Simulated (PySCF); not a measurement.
## Substituent effects on heavy-element NMR

GIAO PBE0/pcSseg-1 with x2c-TZVPall-2c (s decontracted) on the heavy atoms, X2C, PBE0-D3(BJ)/def2-SVP geometries, gas phase, PySCF. M is the heaviest atom of each compound, L the lightest kind of atom bonded to it; the spin change is spin–orbit less spin-free X2C; one conformer each, equivalent atoms averaged; a dash stands where the basis or a missing run makes a value unusable.

Known, with spin–orbit coupling:
```json
{"compound": "WO2(SMe)2", "M": "W", "σ(M), ppm": "3029", "δ(M), ppm (reference)": "5384 (W(CO)6)", "L": "O", "σ(L), ppm": "-596.1", "spin change at L, ppm": "-3.7", "size of Vzz(M), au": "1.11", "ρ(M) less the first compound's, bohr⁻³": "–"}
```

Order these by σ(W) at this level, least shielded first.
A. WO2Br2
B. WO2(CH2SiH3)2
C. WO2Me2

Results:

C (2511 ppm), B (2628 ppm), A (3590 ppm).

All values:
```
     compound  M  σ(M), ppm  δ(M), ppm (reference)  L  σ(L), ppm  spin change at L, ppm  size of Vzz(M), au  ρ(M) less the first compound's, bohr⁻³
       WO2Me2  W       2511          5907 (W(CO)6)  C      132.9                  -25.9                3.10                                   +10.1
       WO2Br2  W       3590          4818 (W(CO)6)  O     -626.1                   -2.7                1.76                                    -4.4
WO2(CH2SiH3)2  W       2628          5789 (W(CO)6)  C      130.2                  -22.3                2.60                                    +9.0
```

Timing: 8 timed runs behind this (inputs of 5 to 17 atoms) took 75 s to 14 min of wall time each (median 4.2 min), on one thread of Arm Neoverse V1 or Arm Neoverse V2. The hosts were shared with other jobs, which can slow a run.
